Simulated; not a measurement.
Consider the redistribution: `Cl[SiH2]C1BN1` + `CS[SiH](Cl)Cl` → `Cl[SiH2]S[SiH](Cl)Cl` + `CC1BN1`.

Calculated with an electronic-structure code (gas phase, PBE0-D4/def2-TZVP geometries, no zero-point term in ΔE). CBS: MP2 limit from def2 TZ/QZ plus the TZ coupled-cluster correction, frozen cores. Functionals use def2-TZVPP. B3LYP here is the variant with VWN-RPA as its local correlation; programs differ in this. Each species was taken in one conformer, which may not be the lowest.

| level | ΔE (kcal/mol) | difference from CCSD(T)/CBS |
| --- | --- | --- |
| PBE-D4 | -18.3 | -0.3 |
| r2SCAN-D4 | -18.2 | -0.2 |
| PBE0-D4 | -18.7 | -0.7 |
| B3LYP-D4 | -18.0 | 0.0 |
| ωB97X-V | -17.6 | 0.4 |
| ωB97M-V | -17.7 | 0.3 |
| B2PLYP | -17.3 | 0.7 |
| PBE | -17.4 | 0.6 |
| r2SCAN | -18.0 | 0.0 |
| PBE0 | -17.9 | 0.1 |
| B3LYP | -16.6 | 1.4 |
| HF/def2-TZVPP | -16.8 | 1.2 |
| MP2/def2-TZVPP | -18.6 | -0.6 |
| SCS-MP2/def2-TZVPP | -17.8 | 0.2 |
| CCSD/def2-TZVPP | -17.6 | 0.4 |
| CCSD(T)/def2-TZVPP | -17.7 | 0.3 |
| HF/def2-QZVPP | -16.7 | 1.3 |
| MP2/def2-QZVPP | -18.8 | -0.8 |
| SCS-MP2/def2-QZVPP | -17.9 | 0.1 |
| HF/CBS(def2) | -16.7 | 1.3 |
| MP2/CBS(def2) | -18.9 | -0.9 |
| CCSD/CBS(def2) | -17.9 | 0.1 |
| CCSD(T)/CBS | -18.0 | 0 |

Largest T1 diagnostic among the species: 0.013.

The D4 term adds −1.5 kcal/mol with B3LYP and −0.8 kcal/mol with PBE0; it sums over pairs of atoms, weighted by their polarisabilities, and B3LYP, whose exchange is more repulsive, gets the larger term. In def2-TZVPP, CCSD(T) changes the Hartree–Fock value by −0.9 kcal/mol (the triples alone add −0.1 kcal/mol) and MP2 changes it by −1.8 kcal/mol.

CCSD(T)/CBS has its own doubt, a few kJ/mol and more with outer-core shells, so smaller differences from it don't rank the levels.

Wall-clock times of runs on species here (9 to 10 atoms): PBE-D4/def2-TZVPP single point (4 runs), 1.3 to 10 s each on 2 to 4 threads, plus one NVIDIA H100 GPU for one of the runs; PBE0-D4/def2-TZVP vibrational analysis (2 runs), 2.2 to 8.4 min each on 2 threads. They ran on various AMD EPYC, Arm Neoverse and Intel Xeon processors (where recorded). Some hosts and some GPUs were shared, so the times are rough. The program was a development build.
